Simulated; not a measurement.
The first iterations of a band of CH7FInNSi (12 atoms, charge 0, multiplicity 1).

These are results of an electronic-structure code, RKS B3LYP-D4/def2-SVP, not measurements.

```json
{
 "movable images": "5",
 "climbing image": "yes",
 "spring": "5.0 eV/Å²",
 "optimiser": "quadratic models (default)",
 "start path": "through a guess of the saddle point",
 "force threshold": "0.03 eV/Å",
 "iteration limit": "60",
 "end points": "relaxed"
}
```

First end point:

```xyz
12
Properties=species:S:1:pos:R:3
C -2.415 -0.008 0.524
In -0.491 0.938 0.663
F -0.327 2.659 1.630
N 1.387 0.489 -0.003
Si 1.915 -0.884 -0.922
H -3.068 0.621 -0.097
H -2.312 -1.004 0.073
H -2.840 -0.089 1.534
H 2.081 1.189 0.256
H 0.706 -1.729 -1.163
H 2.936 -1.718 -0.211
H 2.505 -0.519 -2.249
```

Last end point:

```xyz
12
Properties=species:S:1:pos:R:3
C -2.132 -0.044 0.460
In -0.021 0.278 0.741
F 0.757 1.517 2.076
N 1.427 0.600 -0.920
Si 2.128 -1.198 -0.584
H -2.406 0.239 -0.565
H -2.363 -1.105 0.627
H -2.679 0.578 1.181
H 1.056 0.730 -1.862
H 0.879 -1.802 -1.254
H 1.330 -1.195 0.878
H 2.101 1.348 -0.745
```

| iteration | highest image above the first end (eV) | largest band force component (eV/Å) |
| --- | --- | --- |
| 1 | 237.113 | 900.734 |
| 2 | 97.085 | 336.118 |
| 3 | 55.871 | 189.740 |
| 4 | 25.774 | 77.171 |
| 5 | 12.919 | 34.786 |
| 6 | 6.039 | 17.048 |
| 7 | 4.011 | 8.932 |
| 8 | 3.919 | 6.117 |
| 9 | 2.616 | 4.165 |
| 10 | 2.268 | 2.263 |

Does the band converge within its limit, and where does its top end?

The forces met the threshold. It ended after 32 iterations with the highest image 2.961 eV above the first end. The profile has 2 maxima (images 1, 4) with wells between them (image 3): this band takes more than one step, which may be the mechanism or a detour left from its start path. Neighbouring images differ by up to 2.9 eV, so the band resolves the path poorly. A vibrational analysis at the climbing image gives one clearly imaginary mode, 1523i cm⁻¹: a first-order saddle point. The orbitals stay closed-shell, which can raise the energy where a bond breaks towards radicals; this wasn't checked here.

Time of the run: 13 min on 2 threads of Intel(R) Xeon(R) Platinum 8259CL CPU @ 2.50GHz (Skylake/Cascade Lake), with other jobs on the host, peak memory 0.37 GiB.
